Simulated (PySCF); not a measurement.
# Vertical excitation energies

Species: C₄H₃NO₂S.
SMILES: `O=[N+]([O-])c1cccs1`

Method: TDDFT CAM-B3LYP/def2-SVPD, vertical, gas phase, core orbitals frozen in the response in PySCF. Geometry: PBE0-D3(BJ)/def2-SVP; no solvent, vibrations or thermal averaging. Torsions of this conformer, `[O:1]=[N+:2]([O-:3])[c:4]1[cH:5][cH:6][cH:7][s:8]1`: O1–N2–C4–C5 -179°.

Predict the UV-vis stick spectrum at this level.

| state | λ (nm) | E (eV) | f | symmetry | main configurations (H = HOMO, L = LUMO) |
| --- | --- | --- | --- | --- | --- |
| S1 | 302.7 | 4.10 | 0.0002 | – | H-2→L (89%), H-2→L+1 (8%) |
| S2 | 271.5 | 4.57 | 0.187 | A′ | H→L (92%) |
| S3 | 270.9 | 4.58 | 0.0019 | – | H-4→L (89%) |
| S4 | 255.3 | 4.86 | 0.079 | A′ | H-1→L (94%) |
| S5 | 196.2 | 6.32 | 0.086 | A′ | H-3→L (93%) |
| S6 | 186.6 | 6.65 | 0.0002 | – | H-1→L+2 (52%), H→L+2 (16%), H-1→L+3 (9%) |

The lowest singlet lies at 4.10 eV (303 nm, ultraviolet) and is dark (f under 0.0005); its leading configuration is HOMO-2→LUMO (89%). The strongest level in the table is S2 at 4.57 eV (272 nm, f = 0.187). Löwdin shares by element: HOMO carbon 79% (atoms not listed hold the other 21%); LUMO oxygen 35%, nitrogen 22%, carbon 11% or more (atoms not listed hold the other 32%). The listed states span 2.55 eV, and the widest gap between neighbours is 1.46 eV (S4 to S5). Of the 6 states listed, 3 reach f = 0.01 and 2 stay under 0.0005. The oscillator strengths of these states sum to 0.354; summed over the whole spectrum of an exact calculation they would give the number of electrons, 66 (Thomas–Reiche–Kuhn). Symmetry labels in Cs follow from the direction of the transition dipole and are given only for states with f of 0.002 or more. The window holds the lowest 6 singlets.

The run took 44 s wall on Arm Neoverse V1, one thread, no GPU, shared host, and the process peaked at 0.99 GiB of memory.
